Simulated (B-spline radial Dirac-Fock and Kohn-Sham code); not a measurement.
## X-ray scattering factor of Zn

System: neutral zinc, configuration [Ar] 3d9 4s2 4p1 (an excited configuration).

The computed values come from a radial atomic solver: Dirac-Fock orbitals of the configuration average with a finite nucleus. f₀ is the Fourier transform of the spherical electron density, S the Waller-Hartree incoherent function, and s = sin θ/λ. The electron scattering factor follows from the Mott-Bethe formula f_e = 0.023934 Å⁻¹·(Z − f₀)/s².

```tsv
s (Å⁻¹)	f₀	S	f_e (Å)
0	30.000	0.000	–
0.05	29.282	0.987	6.869
0.1	27.610	2.871	5.720
0.15	25.702	4.576	4.572
0.2	23.864	6.019	3.672
0.25	22.126	7.355	3.015
0.3	20.463	8.656	2.536
0.35	18.864	9.912	2.176
0.4	17.337	11.102	1.894
0.45	15.900	12.214	1.667
0.5	14.570	13.252	1.477
0.6	12.277	15.127	1.178
0.7	10.484	16.767	0.953
0.8	9.137	18.187	0.780
0.9	8.149	19.397	0.646
1	7.424	20.417	0.540
1.1	6.881	21.277	0.457
1.2	6.454	22.010	0.391
1.4	5.776	23.203	0.296
1.6	5.184	24.158	0.232
1.8	4.616	24.955	0.188
2	4.070	25.627	0.155
2.5	2.913	26.870	0.104
3	2.137	27.649	0.074
3.5	1.678	28.151	0.055
4	1.414	28.503	0.043
5	1.140	28.994	0.028
6	0.964	29.332	0.019
```

f₀ starts at the number of electrons, 30, and has fallen to half at s ≈ 0.48 Å⁻¹. The sum of ⟨r²⟩ over the electrons is 41.91 bohr². It fixes the forward electron scattering factor, f_e(0) = (a₀/3)Σ⟨r²⟩ = 7.393 Å.
